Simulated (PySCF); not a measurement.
# Frontier levels across methods

N-methylpyrrolidin-2-one, C5H9NO.
Geometry (PBE0-D3(BJ)/def2-SVP, Å), atoms numbered from 1 in this order:
```
atom  x, y, z in Å
C1     2.143   -0.067    0.290
N2     0.724   -0.095    0.104
C3     0.022    0.843   -0.737
C4    -1.394    0.259   -0.812
C5    -1.527   -0.534    0.483
C6    -0.096   -0.895    0.851
O7     0.269   -1.709    1.670
H8     2.481    0.904    0.694
H9     2.677   -0.250   -0.657
H10    2.398   -0.859    1.008
H11    0.029    1.859   -0.292
H12    0.500    0.922   -1.728
H13   -1.465   -0.419   -1.676
H14   -2.160    1.036   -0.938
H15   -1.936    0.072    1.309
H16   -2.145   -1.439    0.412
```

Basis pcSseg-1 throughout (PySCF), one geometry. One conformer (not necessarily the lowest) at the PBE0-D3(BJ)/def2-SVP geometry, without solvent, vibrations or thermal averaging.

Question: How do the orbital energies, the gap and the dipole change with the method?

Answer: 
```tsv
method	kind	HOMO (eV)	LUMO (eV)	gap (eV)	μ (D)	SCF cycles
OPBE	GGA	-5.44	-0.04	5.41	3.72	16
PBE	GGA	-5.48	-0.13	5.35	3.75	15
BP86	GGA	-5.60	-0.21	5.39	3.79	15
KT3	GGA	-5.63	-0.12	5.51	3.67	16
B3LYP	global hybrid	-6.67	0.66	7.33	3.89	15
PBE0	global hybrid	-6.89	0.92	7.82	3.93	14
BHandHLYP	global hybrid	-8.12	1.78	9.90	4.07	13
CAM-B3LYP	range-separated hybrid	-8.23	1.94	10.18	3.95	13
wB97X-D	range-separated hybrid	-8.75	2.76	11.51	4.00	14
HF	Hartree–Fock	-10.06	3.91	13.96	4.29	11
```

The HOMO spans 4.61 eV, from OPBE down to HF, and the gap runs from 5.35 eV (PBE) to 13.96 eV (HF). Over the methods OPBE (0 %), PBE (0 %), BP86 (0 %), KT3 (0 %), B3LYP (20 %), PBE0 (25 %), BHandHLYP (50 %), HF (100 %), a straight line through the gap against the share of exact exchange rises by 0.86 eV for each 10 % (correlation coefficient 0.999). The dipole ranges from 3.67 D (KT3) to 4.29 D (HF). This basis has no diffuse functions.

The vertical ΔSCF ionisation energy at CAM-B3LYP/def2-SVPD is 9.05 eV; −ε(HOMO) comes closest to it with wB97X-D (8.75 eV).

Run times: 11 timed runs behind this (inputs of 16 atoms) took 7.1 s to 4.9 min of wall time each (median 24 s), on one thread (processor not recorded). Among them: HF/pcSseg-1 NMR shielding, 7.1 s; wB97X-D/pcSseg-1 NMR shielding, 21 s; BP86/pcSseg-1 NMR shielding, 24 s; OPBE/pcSseg-1 NMR shielding, 26 s; B3LYP/pcSseg-1 NMR shielding, 31 s; TDDFT CAM-B3LYP/def2-SVPD, 4.9 min. This isn't a like-for-like benchmark.
